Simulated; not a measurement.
The numbers below are computed, except where a source is named.
Ho3+, configuration [Xe] 4f8 5d2 (not the ground configuration). Code: a radial shooting solver on a logarithmic mesh with Libxc functionals. Model: Dirac Kohn-Sham, PBE, spin-unpolarised, spherical densities, finite nucleus; open shells fill j = l - 1/2 first; Fermi nuclear charge, rms radius 5.2022 fm.

Normalised radial functions P(r) = r R(r) (large component), r in bohr:

| r | 4d5/2 | 5p3/2 | 4f5/2 |
|---|---|---|---|
| 0.002864 | 0.0002 | 0.0055 | 0.0000 |
| 0.003851 | 0.0004 | 0.0095 | 0.0000 |
| 0.005177 | 0.0008 | 0.0161 | 0.0000 |
| 0.007016 | 0.0020 | 0.0272 | 0.0000 |
| 0.009433 | 0.0045 | 0.0445 | 0.0000 |
| 0.01268 | 0.0101 | 0.0706 | 0.0001 |
| 0.01719 | 0.0224 | 0.1086 | 0.0004 |
| 0.02311 | 0.0475 | 0.1557 | 0.0010 |
| 0.03107 | 0.0963 | 0.2054 | 0.0028 |
| 0.04211 | 0.1879 | 0.2385 | 0.0079 |
| 0.05661 | 0.3334 | 0.2195 | 0.0204 |
| 0.07612 | 0.5342 | 0.1139 | 0.0500 |
| 0.1023 | 0.7421 | -0.0807 | 0.1135 |
| 0.1387 | 0.8323 | -0.2882 | 0.2398 |
| 0.1865 | 0.6192 | -0.3276 | 0.4441 |
| 0.2507 | 0.0164 | -0.0799 | 0.7206 |
| 0.3398 | -0.8154 | 0.3392 | 1.0110 |
| 0.4568 | -1.3800 | 0.5075 | 1.1830 |
| 0.6142 | -1.3657 | 0.1613 | 1.1510 |
| 0.8323 | -0.8894 | -0.5029 | 0.9242 |
| 1.119 | -0.3929 | -0.9409 | 0.6214 |
| 1.505 | -0.1111 | -0.9017 | 0.3430 |
| 2.023 | -0.0181 | -0.5481 | 0.1491 |
| 2.741 | -0.0013 | -0.2052 | 0.0461 |
| 3.686 | 0.0000 | -0.0459 | 0.0097 |
| 4.955 | 0.0000 | -0.0051 | 0.0011 |
| 6.716 | 0.0000 | -0.0002 | 0.0001 |
| 9.029 | 0.0000 | 0.0000 | 0.0000 |

4d5/2: eigenvalue -205.82 eV, 1 radial node at r = 0.252 bohr, <r> = 0.593 bohr, 90 % of the charge inside 0.889 bohr. 5p3/2: eigenvalue -59.254 eV, 3 radial nodes at r = 0.0916, 0.266, 0.664 bohr, <r> = 1.42 bohr, 90 % of the charge inside 2.06 bohr. 4f5/2: eigenvalue -50.715 eV, 0 radial nodes, <r> = 0.716 bohr, 90 % of the charge inside 1.19 bohr.

The calculation behind this took 0.19 s of wall time on one thread (processor not recorded).
